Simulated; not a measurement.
The numbers below are computed, except where a source is named.
Problem. Coherent X-ray form factor from a spherical all-electron density. Level of theory: scalar-relativistic Kohn-Sham, r2SCAN, spin-polarised, spherical densities, finite nucleus; meta-GGA in the generalised Kohn-Sham scheme; Fermi nuclear charge, rms radius of each element as measured or else 0.836 A^(1/3) + 0.57 fm (a radial shooting solver on a logarithmic mesh with Libxc functionals).

| sin(theta)/lambda (1/angstrom) | f0 (electrons) |
|---|---|
| 0.05 | 82.554 |
| 0.1 | 81.255 |
| 0.15 | 79.211 |
| 0.2 | 76.580 |
| 0.25 | 73.543 |
| 0.3 | 70.278 |
| 0.4 | 63.647 |
| 0.5 | 57.487 |
| 0.6 | 52.081 |
| 0.8 | 43.395 |
| 1 | 36.844 |
| 1.25 | 30.570 |
| 1.5 | 25.591 |
| 2 | 18.521 |

The species is in the configuration that NIST lists as its ground one. Which atom or ion scatters so?

Solution. The americium ion Am12+, [Hg] 5f1 6p2. Extrapolating in s^2 from the first two rows gives f0(0) = 83.0, near the electron count 83; among species with that count, the fall with angle is slower the higher Z, and the table is that of Z = 95.

Timing: the calculation behind this took 0.31 s (wall time) on one thread (processor not recorded).
